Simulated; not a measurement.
Values are calculated unless marked as measured or tabulated.
Q: Ionisation of the rutherfordium ion Rf+, [Rn] 5f14 6d1 7s2, to Rf2+, [Rn] 5f14 7s2, under several functionals. Dirac Kohn-Sham, spin-unpolarised, spherical densities, finite nucleus; open shells fill j = l - 1/2 first; a radial shooting solver on a logarithmic mesh with Libxc functionals. Known Delta-SCF values: exchange-only B88 13.439 eV; B86b exchange with PBE correlation 14.402 eV. What does XLYP give, and what is its highest occupied eigenvalue?

A: 14.316 eV by Delta-SCF; the 6d3/2 eigenvalue is -9.859 eV. NIST: 14.35 eV (theoretical).

Beside tabulated values, note that spin-unpolarised runs miss the spin-polarisation part of the exchange energy of open shells.

Timing: 18 timed runs behind this took 0.15 to 0.2 s of wall time each (median 0.17 s), on one thread (processor not recorded).
